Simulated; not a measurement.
Rn75+, 11 electrons, occupied as [Ne] 3s1.

Method: scalar-relativistic Kohn-Sham, PBE, spin-polarised, spherical densities, point nucleus; open shells are filled with parallel spins first (spin-orbit coupling, left out, can overturn this in heavy ions); computed with a radial shooting solver on a logarithmic mesh with Libxc functionals.

Energy parts (eV):
| part | energy |
|---|---|
| total | -432104.68 |
| kinetic | 519491.65 |
| electron-nucleus | -975615.61 |
| Hartree | 28676.05 |
| exchange-correlation | -4656.76 |

Orbitals (lengths in bohr, moments of r in powers of bohr; <r^-3> diverges for s and p1/2; r(90%) holds 90 % of the orbital's charge):
orbital  occ.  eigenvalue (eV)      <r>  r(90%)  <r^-3>
1s up       1        -105936.9  0.01502  0.0276       -
1s down     1        -105931.3  0.01502  0.0276       -
2s up       1        -24855.42  0.06239  0.0969       -
2s down     1        -24848.92  0.06238  0.0969       -
2p up       3        -22160.98  0.05700  0.0928   37040
2p down     3        -22155.03  0.05698  0.0928   37050
3s up       1        -10260.54   0.1501   0.218       -
3s down     0        -10231.69   0.1499   0.218       -

The highest occupied level is 3s up at -10260.5 eV. Summed over all electrons, <r^2> = 0.05933 bohr^2, which gives a Langevin (diamagnetic) susceptibility term of -0.047 x 10^-6 cm^3/mol. Spin moment in Bohr magnetons: 1. The density falls to 0.001 e/bohr^3 at r = 0.42 bohr.

Time and hardware: the calculation behind this took 0.1 s (wall time) on one thread (processor not recorded).
